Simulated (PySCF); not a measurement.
Gas-phase XPS of `F[C@@H]1CC[CH2][GeH2]1`, computed

Compound: C4H9FGe.
Cartesian coordinates in Å at the PBE0-D3(BJ)/def2-SVP level; atoms count from 1:
```
atom  x, y, z in Å
F1    -1.1630    1.4153    1.2551
C2    -0.5255    1.2229    0.0353
C3    -0.9374   -0.1235   -0.5358
C4    -0.2309   -1.2418    0.2368
C5     1.2824   -0.9880    0.2394
Ge6    1.4231    0.9762    0.3725
H7    -0.7977    2.0603   -0.6264
H8    -0.6379   -0.1542   -1.5991
H9    -2.0348   -0.2282   -0.5046
H10   -0.6100   -1.2334    1.2724
H11   -0.4807   -2.2307   -0.1805
H12    1.8012   -1.5152    1.0524
H13    1.7405   -1.3114   -0.7092
H14    2.3144    1.5982   -0.7212
H15    1.8335    1.5028    1.7567
```

Method used: PySCF, delta-SCF UKS SCAN, pcX-2 on the ionised atom, pcseg-1 elsewhere, spin-free X2C. These are vertical core ionisation energies against the vacuum level, from separate self-consistent calculations with and without the core hole.

Question: List the computed XPS lines with their assignment.

Answer: 
| atom(s) | environment | level | binding energy (eV) | above the level's lowest (eV) | count |
| --- | --- | --- | --- | --- | --- |
| F1 | alkyl fluorine | F 1s | 691.88 | 0.00 | 1 |
| C2 | sp3 C–F carbon | C 1s | 292.14 | +1.98 | 1 |
| C3 | ring CH2 carbon | C 1s | 290.74 | +0.58 | 1 |
| C4 | ring CH2 carbon | C 1s | 290.65 | +0.49 | 1 |
| C5 | sp3 carbon bound to germanium | C 1s | 290.16 | 0.00 | 1 |

Lowest listed C 1s: C5, bonded to C, 2 H and Ge. Highest, 1.98 eV above it: C2, bonded to F, C, H and Ge. The widest gap between neighbouring values is 1.40 eV, between 290.74 and 292.14 eV. Summing the Pauling electronegativity differences to the bonded atoms, each weighted by its formal bond order, gives -1.24 for the lowest site and +0.54 for the highest; no listed site has a larger sum than the highest.

Question: Which photon wavelength matches the F 1s of F1 threshold?

Answer: λ = hc/E = 12398.42 eV Å / 691.88 eV = 17.920 Å.

No level of germanium is listed. The structure is a single PBE0-D3(BJ)/def2-SVP conformer in the gas phase; no vibrational or solvent corrections.

Run time: the PySCF run behind this (15 atoms in its input) took 52 s on one thread of Arm Neoverse V1, with a peak memory of 0.66 GiB. The host was shared with other jobs, which can slow a run.
